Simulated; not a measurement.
Reactions of C$_{4}$H$_{10}$Si, SMILES `C=C([SiH3])CC`.

Isolated molecules relaxed with PBE0-D4/def2-TZVP; ΔE leaves out vibrations. CBS: MP2 limit from def2 TZ/QZ plus the TZ coupled-cluster correction, frozen cores. This one scheme is used for every species. DFT in def2-TZVPP. Elements past krypton have def2 core potentials. For In, Sb outer-core shells are correlated without core-valence functions, which leaves a few kJ/mol of doubt a bond. One conformer a species, not always the lowest. Close contacts that the SMILES don't draw, and that count in the energies: H···Al 1.98 Å in `[CH3][AlH][SiH2]S[SiH3]`.

| reaction | CCSD(T)/CBS(def2) (kJ/mol) |
| --- | --- |
| `C=C([SiH3])CC` + `CNB(C)Cl` → `CNB(C)[SiH3]` + `C=C(Cl)CC` | ? |
| `C=C([SiH3])CC` + `[OH][Al]([OH])[O][SiH3]` → `[OH][Al]([O][SiH3])[O][SiH3]` + `C=CCC` | -110 |
| `C=C([SiH3])CC` + NH₃ → `N[SiH3]` + `C=CCC` | -44 |
| `C=C([SiH3])CC` + `CC` → `C=C(CC)CC` + SiH₄ | 24 |
| `C=C([SiH3])CC` + `C[B](F)[AlH2]` → `[CH3][AlH][B](C)F` + `C=C(C)[SiH3]` | ? |
| `C=C([SiH3])CC` + `[NH2][SbH2]` → `[SiH3][NH][SbH2]` + `C=CCC` | -61 |
| `C=C([SiH3])CC` + `[CH3][In]([OH])[F]` → `[CH3][In]([F])[O][SiH3]` + `C=CCC` | -110 |
| `C=C([SiH3])CC` + `BNCC=C` → `C=CCN[SiH3]` + `BC(=C)CC` | 87 |
| `C=C([SiH3])CC` + `CS[SiH](F)Cl` → `CS[SiH](F)[SiH3]` + `C=C(Cl)CC` | 151 |
| `C=C([SiH3])CC` + `[CH3][AlH][SiH2]S` → `[CH3][AlH][SiH2]S[SiH3]` + `C=CCC` | ? |

Problem. Fill in the missing values. (Estimate.)

Solution. Computed: `C=C([SiH3])CC` + `CNB(C)Cl` → `CNB(C)[SiH3]` + `C=C(Cl)CC`: +154.0 kJ/mol; `C=C([SiH3])CC` + `C[B](F)[AlH2]` → `[CH3][AlH][B](C)F` + `C=C(C)[SiH3]`: -43.5 kJ/mol; `C=C([SiH3])CC` + `[CH3][AlH][SiH2]S` → `[CH3][AlH][SiH2]S[SiH3]` + `C=CCC`: -84.1 kJ/mol.

Largest T1 diagnostic: 0.016, for `[CH3][In]([OH])[F]`.

Wall-clock times of runs on species here (4 to 18 atoms): PBE0-D4/def2-TZVPP single point (26 runs), 0.45 to 9.5 s each on 2 to 8 threads, plus one NVIDIA H100 GPU for one of the runs; PBE0-D4/def2-TZVP vibrational analysis (20 runs), 7.5 s to 4.3 min each on 2 to 8 threads, plus one NVIDIA H100 GPU for one of the runs. They ran on various AMD EPYC, Arm Neoverse and Intel Xeon processors (where recorded). Some hosts and some GPUs were shared, and the program was a development build.
